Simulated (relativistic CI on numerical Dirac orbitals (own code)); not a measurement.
**Forbidden transitions in Lv XV**

Computed by Dirac-Coulomb-Breit CI, orbitals from a KLI potential per configuration, model QED, unscaled Slater integrals (own radial code, finite nucleus).

CI space (outside the closed core [Xe] 4f14 5d10 5f14 6s2): 6p⁶6d², 6p⁶6d7s, 6p⁶7s², 6p⁶6d6f, 6p⁵6d³, 6p⁶6d7p, 6p⁶6f², 6p⁶7s7p, 6p⁶5g², 6p⁶6f7s, 6p⁶6d5g, 6p⁶5g7s, 6p⁶6d6g, 6p⁶7p², 6p⁵6d²6f. Double excitations out of closed p, d and f shells are left out; levels of such configurations are missing from the list, as are those of other unlisted configurations, and high levels can miss mixing partners. These lack a partner that the ground configuration has and come out too high: 6p⁵6d²6f.

| λ vac (nm) | Lower | Upper | Type | A (s⁻¹) | E lower (eV) | E upper (eV) |
| --- | --- | --- | --- | --- | --- | --- |
| 15.556 | 6p⁶6d² ³F4 [7] | 6p⁶6d5g ¹I6 [133] | E2 | 4.92e+06 | 15.8370 | 95.5407 |
| 17.509 | 6p⁶6d² ¹G4 [5] | 6p⁵6d³ ³H°6 [70] | M2 | 4.89e+02 | 9.3067 | 80.1179 |
| 18.268 | 6p⁶6d² ³F4 [7] | 6p⁶6d6f ³H°6 [83] | M2 | 6.96e+02 | 15.8370 | 83.7083 |
| 33.597 | 6p⁶6d² ³F3 [3] | 6p⁶6d7s ¹D2 [13] | E2 | 4.57e+04 | 7.2691 | 44.1723 |
| 34.864 | 6p⁶6d² ³F2 [1] | 6p⁶6d7s ³D2 [11] | E2 | 1.18e+05 | 0.0000 | 35.5620 |
| 34.962 | 6p⁶6d² ³F3 [3] | 6p⁶6d7s ³D3 [12] | E2 | 5.93e+04 | 7.2691 | 42.7320 |
| 35.063 | 6p⁶6d² ³P2 [4] | 6p⁶6d7s ¹D2 [13] | E2 | 2.79e+04 | 8.8117 | 44.1723 |
| 35.539 | 6p⁶6d² ³F2 [1] | 6p⁶6d7s ³D1 [10] | E2 | 1.11e+05 | 0.0000 | 34.8873 |
| 35.561 | 6p⁶6d² ¹G4 [5] | 6p⁶6d7s ¹D2 [13] | E2 | 1.01e+05 | 9.3067 | 44.1723 |
| 36.552 | 6p⁶6d² ³P2 [4] | 6p⁶6d7s ³D3 [12] | E2 | 4.06e+04 | 8.8117 | 42.7320 |
| 37.093 | 6p⁶6d² ¹G4 [5] | 6p⁶6d7s ³D3 [12] | E2 | 5.82e+04 | 9.3067 | 42.7320 |
| 37.191 | 6p⁶6d² ³P1 [6] | 6p⁶6d7s ³D3 [12] | E2 | 2.78e+04 | 9.3947 | 42.7320 |
| 38.424 | 6p⁶6d² ³P0 [2] | 6p⁶6d7s ³D2 [11] | E2 | 2.37e+04 | 3.2944 | 35.5620 |
| 43.756 | 6p⁶6d² ³F4 [7] | 6p⁶6d7s ¹D2 [13] | E2 | 6.41e+04 | 15.8370 | 44.1723 |
| 43.822 | 6p⁶6d² ³F3 [3] | 6p⁶6d7s ³D2 [11] | E2 | 3.78e+04 | 7.2691 | 35.5620 |
| 44.892 | 6p⁶6d² ³F3 [3] | 6p⁶6d7s ³D1 [10] | E2 | 3.15e+04 | 7.2691 | 34.8873 |
| 45.484 | 6p⁶6d² ³P2 [8] | 6p⁶6d7s ¹D2 [13] | E2 | 3.98e+04 | 16.9137 | 44.1723 |
| 46.099 | 6p⁶6d² ³F4 [7] | 6p⁶6d7s ³D3 [12] | E2 | 4.15e+04 | 15.8370 | 42.7320 |
| 46.349 | 6p⁶6d² ³P2 [4] | 6p⁶6d7s ³D2 [11] | E2 | 8.26e+03 | 8.8117 | 35.5620 |
| 47.223 | 6p⁶6d² ¹G4 [5] | 6p⁶6d7s ³D2 [11] | E2 | 3.95e+04 | 9.3067 | 35.5620 |
| 47.548 | 6p⁶6d² ³P2 [4] | 6p⁶6d7s ³D1 [10] | E2 | 2.41e+04 | 8.8117 | 34.8873 |
| 48.022 | 6p⁶6d² ³P2 [8] | 6p⁶6d7s ³D3 [12] | E2 | 7.35e+03 | 16.9137 | 42.7320 |
| 48.635 | 6p⁶6d² ³P1 [6] | 6p⁶6d7s ³D1 [10] | E2 | 1.98e+04 | 9.3947 | 34.8873 |
| 108.76 | 6p⁶6d² ³P1 [6] | 6p⁶6d² ¹S0 [9] | M1 | 1.08e+04 | 9.3947 | 20.7950 |
| 115.21 | 6p⁵6d³ ³G°5 [27] | 6p⁵6d³ ³H°6 [70] | M1 | 8.31e+02 | 69.3562 | 80.1179 |
| 122.84 | 6p⁵6d³ ³H°6 [31] | 6p⁵6d³ ³H°6 [70] | M1 | 2.87e+02 | 70.0244 | 80.1179 |
| 128.55 | 6p⁶6d² ³F3 [3] | 6p⁶6d² ³P2 [8] | M1 | 8.63e+02 | 7.2691 | 16.9137 |
| 128.78 | 6p⁵6d³ ⁵G°5 [48] | 6p⁶6d6f ³H°6 [91] | M1 | 7.77e+02 | 75.6824 | 85.3102 |
| 131.97 | 6p⁶6d² ³F2 [1] | 6p⁶6d² ³P1 [6] | M1 | 2.73e+02 | 0.0000 | 9.3947 |
| 140.70 | 6p⁶6d² ³F2 [1] | 6p⁶6d² ³P2 [4] | M1 | 1.98e+03 | 0.0000 | 8.8117 |
| 144.11 | 6p⁵6d³ ⁵G°6 [51] | 6p⁶6d6f ³H°6 [91] | M1 | 2.21e+03 | 76.7066 | 85.3102 |
| 144.71 | 6p⁶6d² ³F3 [3] | 6p⁶6d² ³F4 [7] | M1 | 4.27e+03 | 7.2691 | 15.8370 |
| 153.03 | 6p⁶6d² ³P2 [4] | 6p⁶6d² ³P2 [8] | M1 | 3.41e+03 | 8.8117 | 16.9137 |
| 154.14 | 6p⁵6d³ ³H°6 [31] | 6p⁵6d³ ³I°7 [59] | M1 | 1.31e+03 | 70.0244 | 78.0678 |
| 154.48 | 6p⁵6d³ ⁵G°5 [48] | 6p⁶6d6f ³H°6 [83] | M1 | 1.90e+03 | 75.6824 | 83.7083 |
| 164.90 | 6p⁶6d² ³P1 [6] | 6p⁶6d² ³P2 [8] | M1 | 1.46e+03 | 9.3947 | 16.9137 |
| 168.56 | 6p⁵6d³ ³G°5 [38] | 6p⁵6d³ ³H°6 [70] | M1 | 6.72e+02 | 72.7623 | 80.1179 |
| 168.68 | 6p⁵6d³ ³G°5 [27] | 6p⁵6d³ ⁵G°6 [51] | M1 | 8.04e+02 | 69.3562 | 76.7066 |
| 170.56 | 6p⁶6d² ³F2 [1] | 6p⁶6d² ³F3 [3] | M1 | 3.86e+03 | 0.0000 | 7.2691 |
| 172.49 | 6p⁵6d³ ³G°5 [60] | 6p⁶6d6f ³H°6 [91] | M1 | 1.28e+03 | 78.1222 | 85.3102 |
| 177.08 | 6p⁵6d³ ⁵G°6 [51] | 6p⁶6d6f ³H°6 [83] | M1 | 1.10e+03 | 76.7066 | 83.7083 |
| 178.32 | 6p⁵6d³ ³G°5 [52] | 6p⁶6d6f ³H°6 [83] | M1 | 7.47e+02 | 76.7553 | 83.7083 |
| 185.54 | 6p⁵6d³ ³H°6 [31] | 6p⁵6d³ ⁵G°6 [51] | M1 | 2.20e+03 | 70.0244 | 76.7066 |
| 189.86 | 6p⁶6d² ¹G4 [5] | 6p⁶6d² ³F4 [7] | M1 | 1.11e+03 | 9.3067 | 15.8370 |
| 203.24 | 6p⁶6d² ³P0 [2] | 6p⁶6d² ³P1 [6] | M1 | 1.57e+03 | 3.2944 | 9.3947 |

Terms are leading LS components. Brackets give the number of a level in order of energy, since labels repeat. The list gives strong lines, with weight on those to low levels, among the lowest 200 of 715 levels, so that lines to higher ones, which can be the strongest, are missing. Levels whose partners in the same complex of configurations lie outside the list can be far off, and so can their lines. Rates are taken at the computed energies, electric ones in the length gauge.

At this charge energies of transitions that change n are usually good to better than 1 %, and those within a shell (Δn = 0) to a few per cent. Terms inside the open d or f shell come out 10 to 20 % too wide with unscaled integrals. Levels and lines within the n = 5 or 6 shells can be off by up to 10 % or somewhat more, and those that change n by about 2 %, since core polarisation is missing.

Question: From the table, what is the radiative lifetime of 6p⁶6d7s ³D3?

Answer: The listed rates from this level add up to about 2.35e+05 s⁻¹, 99 % of its decay; with all channels τ = 4.20e-06 s.

LS names give the leading component of a level, which can be under half, so a name can repeat, a term be missing and a line seem to break the LS rules.

Run time: the calculation behind this needed 3.6 s (wall time) on one thread of Arm Neoverse N1. The host was shared with other jobs, which can slow a run.
